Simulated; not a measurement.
A series at Si: from `C[Si](N)(N)N`, ligands are replaced one by one, each step taking up H₂ and setting free NH₃; n counts the steps. PBE0-D4/def2-TZVP geometries. Each molecule was computed in one conformer, which needn't be the lowest.

| n | molecule | HOMO energy, ωB97M-V/def2-TZVPP (eV) |
| --- | --- | --- |
| 0 | `C[Si](N)(N)N` | ? |
| 1 | `C[SiH](N)N` | -9.37 |
| 2 | `C[SiH2]N` | -9.55 |
| 3 | `C[SiH3]` | -11.49 |

Question: By hand: fit a straight line y = ȳ + b (n − n̄) to the 3 given rows and predict n = 0.

Answer: n̄ = 2.000, ȳ = -10.137; Σ(n − n̄)(y − ȳ) = -2.120, Σ(n − n̄)² = 2.000, so b = -1.060 eV a step. Prediction: -10.137 + (-1.060) × (-2.000) = -8.02 eV.

Question: By hand: compare with the computed value, -9.10 eV, and give the steps along the whole series.

Answer: The line misses by -1.08 eV (computed minus predicted). Steps: -0.27, -0.18, -1.94 eV.

One step carries most of the change, so a line is a poor guide. The highest orbital can change its character along such a series. The miss is 45.2 % of the series' range.

Wall-clock times of runs on species here (8 to 14 atoms): PBE0-D4/def2-TZVPP single point (4 runs), 0.7 to 2.9 s each; PBE0-D4/def2-TZVP vibrational analysis (4 runs), 18 s to 2.9 min each. They ran on 2 to 4 threads of Arm Neoverse V2 or Intel Xeon at 2.8 GHz (where recorded). Some hosts were shared, and the program was a development build.
